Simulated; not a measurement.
Values are calculated unless marked as measured or tabulated.
Ionisation ladder of polonium, from Po I to Po XXII. Each ion is in the ground configuration listed by NIST, and IE = E(next ion) - E(this ion). Level of theory: Dirac Kohn-Sham, PBE, spin-unpolarised, spherical densities, finite nucleus; open shells fill j = l - 1/2 first; Fermi nuclear charge, rms radius 5.5628 fm (a radial shooting solver on a logarithmic mesh with Libxc functionals).

| species | configuration | E (hartree) | IE, Delta-SCF (eV) | <r> HOMO (bohr) | IE, NIST (eV) | kind | error (eV) |
|---|---|---|---|---|---|---|---|
| Po I | [Hg] 6p4 | -22240.4321 | 8.207 | 2.98 | 8.418 | exp. | -0.211 |
| Po II | [Hg] 6p3 | -22240.1304 | 15.732 | 2.74 | 19 | semi-emp. | -3.568 |
| Po III | [Hg] 6p2 | -22239.5523 | 27.576 | 2.32 | 27 | semi-emp. | +0.276 |
| Po IV | [Hg] 6p1 | -22238.5389 | 37.308 | 2.21 | 36 | theory | +1.308 |
| Po V | [Hg] | -22237.1679 | 59.612 | 1.89 | 57 | theory | +2.612 |
| Po VI | [Xe] 4f14 5d10 6s1 | -22234.9772 | 71.531 | 1.84 | 69 | theory | +2.431 |
| Po VII | [Xe] 4f14 5d10 | -22232.3484 | 108.85 | 1.15 | 108 | theory | +0.9 |
| Po VIII | [Xe] 4f14 5d9 | -22228.3482 | 127.70 | 1.12 | 125 | theory | +2.7 |
| Po IX | [Xe] 4f14 5d8 | -22223.6554 | 147.18 | 1.10 | 146 | theory | +1.1 |
| Po X | [Xe] 4f14 5d7 | -22218.2467 | 167.26 | 1.08 | 166 | theory | +1.3 |
| Po XI | [Xe] 4f14 5d6 | -22212.1001 | 187.89 | 1.06 | 186 | theory | +1.9 |
| Po XII | [Xe] 4f14 5d5 | -22205.1952 | 209.06 | 1.04 | 209 | theory | +0.1 |
| Po XIII | [Xe] 4f14 5d4 | -22197.5125 | 235.75 | 1.00 | 235 | theory | +0.8 |
| Po XIV | [Xe] 4f14 5d3 | -22188.8488 | 258.31 | 0.986 | 257 | theory | +1.3 |
| Po XV | [Xe] 4f14 5d2 | -22179.3561 | 281.33 | 0.971 | 281 | theory | +0.3 |
| Po XVI | [Xe] 4f14 5d1 | -22169.0174 | 304.78 | 0.957 | 304 | theory | +0.8 |
| Po XVII | [Xe] 4f14 | -22157.8168 | 404.39 | 0.863 | 416 | theory | -11.6 |
| Po XVIII | [Kr] 4d10 4f14 5s2 5p5 | -22142.9557 | 430.67 | 0.854 | 444 | theory | -13.3 |
| Po XIX | [Kr] 4d10 4f14 5s2 5p4 | -22127.1290 | 457.24 | 0.845 | 473 | theory | -15.8 |
| Po XX | [Kr] 4d10 4f14 5s2 5p3 | -22110.3256 | 484.10 | 0.837 | 502 | theory | -17.9 |
| Po XXI | [Kr] 4d10 4f14 5s2 5p2 | -22092.5352 | 548.92 | 0.775 | 560 | theory | -11.1 |
| Po XXII | [Kr] 4d10 4f14 5s2 5p1 | -22072.3628 | 578.26 | 0.768 | 590 | theory | -11.7 |

Reference values: NIST Atomic Spectra Database (exp. = measured, semi-emp. = semi-empirical, theory = theoretical value adopted there). Errors are taken from the NIST values before rounding. The ionisation energy per charge of the ion left behind rises most, in proportion, at Po VII ([Xe] 4f14 5d10), from 11.922 to 15.550 eV. Against the entries that are not theoretical the mean signed error is -6.7 % and the largest -18.5 %. Spin polarisation and multiplet splitting are left out, so open shells lie too high by an amount that depends on their filling.

Beside tabulated values, note that spin-unpolarised runs miss the spin-polarisation part of the exchange energy of open shells.

Run times: 23 timed runs behind this took 0.13 to 0.2 s of wall time each (median 0.17 s), on one thread (processor not recorded).
